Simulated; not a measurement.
Species: Pt. Configuration: [Xe] 4f14 5d(up 4.875, down 4.125) 6s(up 0.5, down 0.5) (fractional occupations, a model configuration). All-electron calculation, scalar-relativistic Kohn-Sham, LDA (Slater exchange, Perdew-Wang correlation), spin-polarised, spherical densities, finite nucleus; Fermi nuclear charge, rms radius 5.427 fm. Program: a radial shooting solver on a logarithmic mesh with Libxc functionals.

Unscreened Slater integrals over Kohn-Sham orbitals (cm^-1). They are taken over the spin-up orbitals.

\begin{tabular}{lr}
integral & value \\ \hline
F0(6s,6s) & 68652 \\
F0(6s,5d) & 81734 \\
G2(6s,5d) & 20917 \\
F0(6s,5p) & 86935 \\
G1(6s,5p) & 5592.2 \\
F0(5d,5d) & 118400 \\
F2(5d,5d) & 59387 \\
F4(5d,5d) & 38678 \\
F0(5d,5p) & 139990 \\
F2(5d,5p) & 66263 \\
G1(5d,5p) & 78165 \\
G3(5d,5p) & 48017 \\
F0(5p,5p) & 178960 \\
F2(5p,5p) & 96163 \\
\end{tabular}

Derived for the open shells (J is the average intra-shell exchange parameter used in DFT+U). 5d: Racah B = F2/49 - 5 F4/441 = 773.4 cm^-1, C = 35 F4/441 = 3070 cm^-1, C/B = 3.97, F4/F2 = 0.651, J = (F2 + F4)/14 = 7005 cm^-1.

Run time: the calculation behind this needed 0.28 s (wall time) on one thread (processor not recorded).
